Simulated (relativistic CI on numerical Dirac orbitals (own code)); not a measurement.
Electric-dipole transitions in Lv89+

Method of calculation: Dirac-Coulomb-Breit CI, KLI orbitals optimised for each configuration, QED by a radiative potential, unscaled Slater integrals (own radial code, finite nucleus).

Configurations in the expansion (outside the closed core [Ne]): 3s²3p⁶3d⁹, 3s²3p⁵3d¹⁰, 3s3p⁶3d¹⁰, 3s²3p⁶3d⁸4s, 3s²3p⁶3d⁸4p, 3s²3p⁶3d⁸4d, 3s²3p⁴3d¹⁰4s, 3s²3p⁵3d⁹4s, 3s²3p⁶3d⁷4s², 3s²3p⁶3d⁸4f, 3s²3p⁴3d¹⁰4p, 3s²3p⁶3d⁷4s4p, 3s²3p⁵3d⁹4p, 3s²3p⁴3d¹⁰4d, 3s²3p⁶3d⁷4s4d, 3s²3p⁶3d⁸5s. Levels of other configurations are missing.

| λ vac (Å) | Lower | Upper | A (s⁻¹) | log gf | S velocity/length |
| --- | --- | --- | --- | --- | --- |
| 1.8809 | 3s²3p⁶3d⁹ ²D5/2 [1] | 3s²3p⁶3d⁸4f ²F°7/2 [152] | 1.38e+15 | 0.77 | 0.96 |
| 1.8858 | 3s²3p⁶3d⁹ ²D5/2 [1] | 3s²3p⁶3d⁸4f ²F°7/2 [151] | 1.30e+15 | 0.74 | 0.97 |
| 1.8858 | 3s²3p⁶3d⁹ ²D5/2 [1] | 3s²3p⁶3d⁸4f ²D°5/2 [150] | 2.27e+15 | 0.86 | 0.97 |
| 1.8923 | 3s²3p⁶3d⁹ ²D5/2 [1] | 3s²3p⁶3d⁸4f ²D°3/2 [148] | 6.91e+14 | 0.17 | 0.96 |
| 1.8933 | 3s²3p⁶3d⁹ ²D5/2 [1] | 3s²3p⁶3d⁸4f ²P°3/2 [147] | 7.36e+14 | 0.20 | 0.96 |
| 2.2555 | 3s²3p⁶3d⁹ ²D3/2 [2] | 3s²3p⁵3d⁹4s ²F°5/2 [77] | 3.12e+14 | 0.16 | 0.96 |
| 2.2704 | 3s²3p⁶3d⁹ ²D5/2 [1] | 3s²3p⁵3d⁹4s ²F°7/2 [36] | 2.48e+14 | 0.19 | 0.95 |
| 8.0701 | 3s²3p⁶3d⁸4p ⁴D°7/2 [9] | 3s²3p⁶3d⁸4d ⁴F7/2 [65] | 3.44e+13 | 0.43 | 1.01 |
| 8.0740 | 3s²3p⁶3d⁸4p ²G°9/2 [10] | 3s²3p⁶3d⁸4d ²G9/2 [66] | 2.92e+13 | 0.46 | 1.01 |
| 8.0796 | 3s²3p⁶3d⁸4p ²F°5/2 [12] | 3s²3p⁶3d⁸4d ²G7/2 [69] | 4.38e+13 | 0.53 | 1.03 |
| 8.0840 | 3s²3p⁶3d⁸4p ⁴D°7/2 [9] | 3s²3p⁶3d⁸4d ⁴P5/2 [64] | 5.29e+13 | 0.49 | 0.98 |
| 8.1099 | 3s²3p⁶3d⁸4p ²G°9/2 [10] | 3s²3p⁶3d⁸4d ²H11/2 [63] | 4.65e+13 | 0.74 | 1.03 |
| 8.1209 | 3s²3p⁶3d⁸4p ²H°9/2 [27] | 3s²3p⁶3d⁸4d ²I11/2 [136] | 4.64e+13 | 0.74 | 1.03 |
| 8.4833 | 3s²3p⁶3d⁸4s ⁴F9/2 [4] | 3s²3p⁶3d⁸4p ⁴F°9/2 [49] | 2.68e+13 | 0.46 | 0.98 |
| 8.4938 | 3s²3p⁶3d⁸4s ²F7/2 [5] | 3s²3p⁶3d⁸4p ²D°5/2 [52] | 5.01e+13 | 0.51 | 0.96 |
| 8.4960 | 3s²3p⁶3d⁸4s ²D5/2 [6] | 3s²3p⁶3d⁸4p ²F°7/2 [55] | 3.62e+13 | 0.50 | 1.01 |
| 8.5043 | 3s²3p⁶3d⁸4s ²F7/2 [5] | 3s²3p⁶3d⁸4p ²F°7/2 [50] | 2.85e+13 | 0.39 | 0.98 |
| 8.5248 | 3s²3p⁶3d⁸4s ⁴F7/2 [15] | 3s²3p⁶3d⁸4p ⁴G°9/2 [90] | 4.17e+13 | 0.66 | 1.02 |
| 8.5276 | 3s²3p⁶3d⁸4s ⁴F9/2 [4] | 3s²3p⁶3d⁸4p ⁴G°11/2 [48] | 4.17e+13 | 0.74 | 1.02 |
| 8.5439 | 3s²3p⁶3d⁸4s ²G9/2 [19] | 3s²3p⁶3d⁸4p ²H°11/2 [99] | 4.16e+13 | 0.74 | 1.03 |

Terms are leading LS components. Brackets give the number of a level in order of energy, since labels repeat. The list gives strong lines, with weight on those to low levels, among the lowest 200 of 933 levels, so that lines to higher ones, which can be the strongest, are missing. Levels whose partners in the same complex of configurations lie outside the list can be far off, and so can their lines. Rates are taken at the computed energies, electric ones in the length gauge. A velocity-to-length ratio far from 1 marks an uncertain rate.

At this charge energies of transitions that change n are usually good to better than 1 %, and those within a shell (Δn = 0) to a few per cent.

LS names give the leading component of a level, which can be under half, so a name can repeat, a term be missing and a line seem to break the LS rules.

The run behind this took 1.3 s on one thread (processor not recorded).
